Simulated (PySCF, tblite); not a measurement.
Isomers of C6H9FSi, one GFN2-xTB conformer each. Single-point energies are computed at PBE0/pcSseg-1 (PySCF, gas phase, no added dispersion term), electronic only.

```tsv
SMILES	GFN2-xTB relative energy (kcal/mol)
CC1=C[SiH2]C(CF)=C1	19.1
C[SiH2]/C(F)=C1\C=CC1	42.3
FCC#CC1C[SiH2]C1	42.6
C#C[C@@H](C)[C@@H]1C[Si@H]1F	26.4
C#C[C@@H]1C[SiH2][C@@H](F)C1	31.6
CC#C[C@H]1C[Si@H](F)C1	0.0
C#C[C@@]1(F)CC[SiH2]C1	30.4
CCC1=C[SiH2]C=C1F	17.3
C#C[C@@H](C)[C@@H]1C[Si@@H]1F	27.0
C#C[C@@H]1C[SiH2][C@H](F)C1	32.1
```

Conformers: `[CH3:1][C:2]1=[CH:3][SiH2:4][C:5]([CH2:6][F:7])=[CH:8]1` with Si4–C5–C6–F7 180°; `[CH3:1][SiH2:2]/[C:3]([F:4])=[C:5]1\[CH:6]=[CH:7][CH2:8]1` with C1–Si2–C3–F4 -79°; `[F:1][CH2:2][C:3]#[C:4][CH:5]1[CH2:6][SiH2:7][CH2:8]1` with C4–C5–C6–Si7 -132°, C5–C6–Si7–C8 9°, C6–Si7–C8–C5 -9°, C4–C5–C8–Si7 132°; `[CH:1]#[C:2][C@@H:3]([CH3:4])[C@@H:5]1[CH2:6][Si@H:7]1[F:8]` with C2–C3–C5–C6 45°; `[CH:1]#[C:2][C@@H:3]1[CH2:4][SiH2:5][C@@H:6]([F:7])[CH2:8]1` with C2–C3–C4–Si5 -162°, C3–C4–Si5–C6 16°, C4–Si5–C6–F7 -106°, Si5–C6–C8–C3 -36°; `[CH:1]#[C:2][C@@:3]1([F:4])[CH2:5][CH2:6][SiH2:7][CH2:8]1` with C2–C3–C5–C6 174°, C3–C5–C6–Si7 -36°, C5–C6–Si7–C8 12°, C6–Si7–C8–C3 14°; `[CH3:1][CH2:2][C:3]1=[CH:4][SiH2:5][CH:6]=[C:7]1[F:8]` with C1–C2–C3–C4 -104°; `[CH:1]#[C:2][C@@H:3]([CH3:4])[C@@H:5]1[CH2:6][Si@@H:7]1[F:8]` with C2–C3–C5–C6 162°; `[CH:1]#[C:2][C@@H:3]1[CH2:4][SiH2:5][C@H:6]([F:7])[CH2:8]1` with C2–C3–C4–Si5 -162°, C3–C4–Si5–C6 15°, C4–Si5–C6–F7 132°, Si5–C6–C8–C3 -37°.

Task: What does PBE0/pcSseg-1 give for the same structures?

Result: 
```tsv
SMILES	PBE0/pcSseg-1 E (Eh)	PBE0/pcSseg-1 (kcal/mol)	GFN2-xTB (kcal/mol)	point group
CC#C[C@H]1C[Si@H](F)C1	-622.82265	0.0	0.0	–
CCC1=C[SiH2]C=C1F	-622.80801	9.2	17.3	C1
CC1=C[SiH2]C(CF)=C1	-622.80289	12.4	19.1	Cs
C#C[C@@H](C)[C@@H]1C[Si@H]1F	-622.78362	24.5	26.4	C1
C#C[C@@H](C)[C@@H]1C[Si@@H]1F	-622.78251	25.2	27.0	C1
C#C[C@@]1(F)CC[SiH2]C1	-622.77285	31.2	30.4	C1
C[SiH2]/C(F)=C1\C=CC1	-622.76396	36.8	42.3	C1
C#C[C@@H]1C[SiH2][C@@H](F)C1	-622.76251	37.7	31.6	C1
C#C[C@@H]1C[SiH2][C@H](F)C1	-622.75987	39.4	32.1	C1
FCC#CC1C[SiH2]C1	-622.74141	51.0	42.6	Cs
```

Both levels put the same isomer lowest; measured from each level's own lowest isomer, the values differ by up to 8.4 kcal/mol (FCC#CC1C[SiH2]C1: 42.6 against 51.0). As drawn, the lowest has an Si–F bond, which the highest lacks. Neighbours under 2.5 kcal/mol apart (C#C[C@@H](C)[C@@H]1C[Si@H]1F and C#C[C@@H](C)[C@@H]1C[Si@@H]1F; C[SiH2]/C(F)=C1\C=CC1 and C#C[C@@H]1C[SiH2][C@@H](F)C1; C#C[C@@H]1C[SiH2][C@@H](F)C1 and C#C[C@@H]1C[SiH2][C@H](F)C1) can change places with a better method, another conformer or zero-point energy. C#C[C@@H](C)[C@@H]1C[Si@H]1F and C#C[C@@H](C)[C@@H]1C[Si@@H]1F are stereoisomers, 0.7 kcal/mol apart in the conformers taken. C#C[C@@H]1C[SiH2][C@@H](F)C1 and C#C[C@@H]1C[SiH2][C@H](F)C1 are stereoisomers, 1.7 kcal/mol apart in the conformers taken.

Task: Which frontier levels, dipoles and rotational constants go with these structures?

Result: 
| SMILES | HOMO (eV, PBE0/pcSseg-1) | LUMO (eV) | dipole (D) | A, B, C (MHz) |
| --- | --- | --- | --- | --- |
| CC#C[C@H]1C[Si@H](F)C1 | -7.20 | 0.57 | 1.89 | 5579, 700.7, 693.3 |
| CCC1=C[SiH2]C=C1F | -6.70 | -1.44 | 1.29 | 2840, 1311, 977.9 |
| CC1=C[SiH2]C(CF)=C1 | -6.49 | -1.37 | 1.34 | 2433, 1261, 847.5 |
| C#C[C@@H](C)[C@@H]1C[Si@H]1F | -6.94 | 0.46 | 1.38 | 2730, 1113, 985.1 |
| C#C[C@@H](C)[C@@H]1C[Si@@H]1F | -6.98 | 0.56 | 1.75 | 2452, 1190, 922.6 |
| C#C[C@@]1(F)CC[SiH2]C1 | -7.91 | 0.45 | 1.80 | 3336, 1191, 1124 |
| C[SiH2]/C(F)=C1\C=CC1 | -6.56 | -0.80 | 1.64 | 3084, 1010, 852.6 |
| C#C[C@@H]1C[SiH2][C@@H](F)C1 | -7.73 | 0.46 | 1.70 | 3055, 1157, 926.0 |
| C#C[C@@H]1C[SiH2][C@H](F)C1 | -7.80 | 0.33 | 1.69 | 3115, 1105, 869.7 |
| FCC#CC1C[SiH2]C1 | -7.44 | 0.05 | 1.99 | 4525, 633.2, 621.9 |

Task: What happens when harmonic zero-point energies from GFN2-xTB frequencies are added?

Result: 
```tsv
SMILES	ZPE (kcal/mol)	electronic (kcal/mol)	with ZPE (kcal/mol)
CC#C[C@H]1C[Si@H](F)C1	80.9	0.0	0.0
CCC1=C[SiH2]C=C1F	80.1	9.2	8.4
CC1=C[SiH2]C(CF)=C1	79.4	12.4	11.0
C#C[C@@H](C)[C@@H]1C[Si@H]1F	80.4	24.5	24.0
C#C[C@@H](C)[C@@H]1C[Si@@H]1F	80.5	25.2	24.8
C#C[C@@]1(F)CC[SiH2]C1	79.4	31.2	29.8
C[SiH2]/C(F)=C1\C=CC1	78.4	36.8	34.3
C#C[C@@H]1C[SiH2][C@@H](F)C1	79.7	37.7	36.6
C#C[C@@H]1C[SiH2][C@H](F)C1	79.7	39.4	38.3
FCC#CC1C[SiH2]C1	79.2	51.0	49.3
```

The zero-point energies span 2.5 kcal/mol. The order is unchanged.

Wall-clock times with 17 atoms in the input: PBE0/pcSseg-1 NMR shielding in PySCF (10 runs), 31 s to 2 min each. They ran on one thread of various Arm Neoverse and Intel Xeon processors. The hosts were shared, so the times are rough.
